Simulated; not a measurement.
Input:

Input:
```yaml
crystal:
  periodic: [false, false, false]
  atoms:
    - {symbol: C, position_ang: [1.18568515, -0.00032916, -0.46617828]}
    - {symbol: C, position_ang: [0.18032070, -0.08185939, 0.39341782]}
    - {symbol: O, position_ang: [-1.18095614, 0.08485778, -0.01543692]}
    - {symbol: H, position_ang: [2.14850649, -0.15859626, 0.05200681]}
    - {symbol: H, position_ang: [0.15785057, -0.27079231, 1.47459053]}
    - {symbol: H, position_ang: [-1.05474301, 0.24365758, -0.96653919]}
basis:
  gaussian:
    orbitals: def2-TZVPD
hamiltonian:
  xc: {name: B97M-V}
total_charge: -1
output: {forces: true}
```

### Question
Which total energy does the run end on?

### Answer
-153.20691 Eh (B97M-V/def2-TZVPD). The basis has 141 functions.

It need not be the lowest isomer of its formula. Whether it binds its extra electron was not tested at this geometry.
